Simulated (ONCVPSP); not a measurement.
## Pseudopotential generation for tungsten (W): ONCV, PBE, scalar-relativistic.

ONCVPSP 4.0.1 was run on this input:

```
# ATOM AND REFERENCE CONFIGURATION
# atsym  z   nc   nv     iexc    psfile
  W 74.00   10    4        4      upf
#
#   n    l    f
    1    0    2.00
    2    0    2.00
    2    1    6.00
    3    0    2.00
    3    1    6.00
    3    2   10.00
    4    0    2.00
    4    1    6.00
    4    2   10.00
    4    3   14.00
    5    0    2.00
    5    1    6.00
    5    2    4.00
    6    0    2.00
#
# PSEUDOPOTENTIAL AND OPTIMIZATION
# lmax
    2
#
#   l,   rc,      ep,       ncon, nbas, qcut
    0    1.40    0.00    3    6    6.60
    1    1.60    0.00    4    7    7.60
    2    0.60    0.00    3    7   15.20
#
# LOCAL POTENTIAL
# lloc, lpopt,  rc(5),   dvloc0
    4    5    0.50    0.00
#
# VANDERBILT-KLEINMAN-BYLANDER PROJECTORs
# l, nproj, debl
    0    2    2.10
    1    1    0.50
    2    2    3.10
#
# MODEL CORE CHARGE
# icmod, fcfact, rcfact
    3    3.50    1.55
#
# LOG DERIVATIVE ANALYSIS
# epsh1, epsh2, depsh
   -4.00    5.00    0.02
#
# OUTPUT GRID
# rlmax, drl
    6.00    0.01
#
# TEST CONFIGURATIONS
# ncnf
    4
# nvcnf
#   n    l    f
    4
    5    0    2.00
    5    1    6.00
    5    2    4.00
    6    0    1.00
#
    4
    5    0    2.00
    5    1    6.00
    5    2    4.00
    6    0    0.00
#
    4
    5    0    2.00
    5    1    6.00
    5    2    3.00
    6    0    0.00
#
    5
    5    0    2.00
    5    1    6.00
    5    2    3.00
    6    0    2.00
    6    1    1.00
#
```

Command:

```bash
oncvpsp.x < W.dat > W.out
```

The program printed (shortened: citation, most of the input echo, consistency checks and plot data are left out):

```
[... start of the log left out ...]
    Residual kinetic energy error=  2.72D-03 Ha

    Energy error per electron        Cutoff
         Ha          eV             Ha
         0.01000     0.27211       99.45
         0.00100     0.02721      166.81
         0.00010     0.00272      513.89
         0.00001     0.00027      754.87

Calculating optimized projector #   2

 for l=   2

    Fraction of norm inside rc  0.021423
    Optimizing pswf for qcut=  15.19 a_B^-1,  ecut= 115.42 Ha
    Residual kinetic energy error=  3.15D-03 Ha

    Energy error per electron        Cutoff
         Ha          eV             Ha
         0.01000     0.27211      101.95
         0.00100     0.02721      131.00
         0.00010     0.00272      483.03
         0.00001     0.00027      890.10

Construct Vanderbilt / Kleinmman-Bylander projectors

B matrix Hermiticity error, ll=   0
   1   2    3.7298E-04

  Orthonormal projector coefficients  4.1386E+01  2.4341E+00

B matrix Hermiticity error, ll=   2
   1   2    2.7379E-04

  Orthonormal projector coefficients -2.9639E+03  2.5829E+01
oncvpsp: lschvkbb ERROR   3   2 100
```

The run stopped because the bound-state solver with the separable projectors failed.

The run took about 1.1 s on one core of a shared server CPU.
